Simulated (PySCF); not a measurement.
In(H2S)Me3, C₃H₁₁InS.
Structure used (PBE0-D3(BJ)/def2-SVP), in Å, numbered top down from 1:
```xyz
16
C3H11InS angstrom
In     0.059    0.110   -0.432
S      0.080    0.110    2.502
H     -1.227   -0.217    2.596
H      0.472   -1.179    2.610
C      2.228    0.080   -0.637
H      2.510    0.220   -1.693
H      2.650   -0.879   -0.301
H      2.694    0.893   -0.059
C     -1.040    1.986   -0.594
H     -1.060    2.322   -1.643
H     -0.555    2.777   -0.001
H     -2.082    1.877   -0.256
C     -1.042   -1.777   -0.490
H     -2.016   -1.691    0.016
H     -0.469   -2.590   -0.017
H     -1.237   -2.075   -1.533
```

Computed, not measured: PySCF 2.14.0, PBE0-D3(BJ)/def2-SVP geometry optimisation, gas phase, def2 core potentials past Kr.

Problem. Which atoms are bound to In1, and at what distances?

Solution. 4 atoms: C5 2.179 Å, C9 2.180 Å, C13 2.186 Å, S2 2.934 Å. The nearest atom not counted as bound is H10, at 2.76 Å (others tie with it).

Problem. List the angles at In1.

Solution. 
```
     angle  degrees  distance of the outer atoms (Å)
 C5–In1–C9    120.4                             3.78
C9–In1–C13    119.2                             3.77
C5–In1–C13    119.1                             3.76
 S2–In1–C5     95.0                             3.80
 S2–In1–C9     94.5                             3.79
S2–In1–C13     91.7                             3.71
```

Problem. Describe the arrangement about In1 in numbers.

Solution. Angles from 91.7° to 120.4°; τ4 = (360° − α − β)/141° = 0.85 with α and β the two widest (0 for a square, 1 for a tetrahedron).

Problem. What are the other bond lengths?

Solution. S2–H3, S2–H4 1.351 Å; C5–H6 and 8 like bonds 1.101 Å.

Problem. What are the rotational constants (commonest isotopes, rigid rotor)?

Solution. A = 2120, B = 1353, C = 1345 MHz: a near-prolate asymmetric top.

Point group: Cs (tolerance 0.08 Å). Charge 0, singlet. Stationary, but not proved a minimum.

The PBE0-D3(BJ)/def2-SVP geometry optimisation behind this (16 atoms in its input) took 5 min of wall time on one thread of Intel Xeon at 2.5 GHz, with a peak memory of 0.6 GiB. The host was shared with other jobs, which can slow a run.
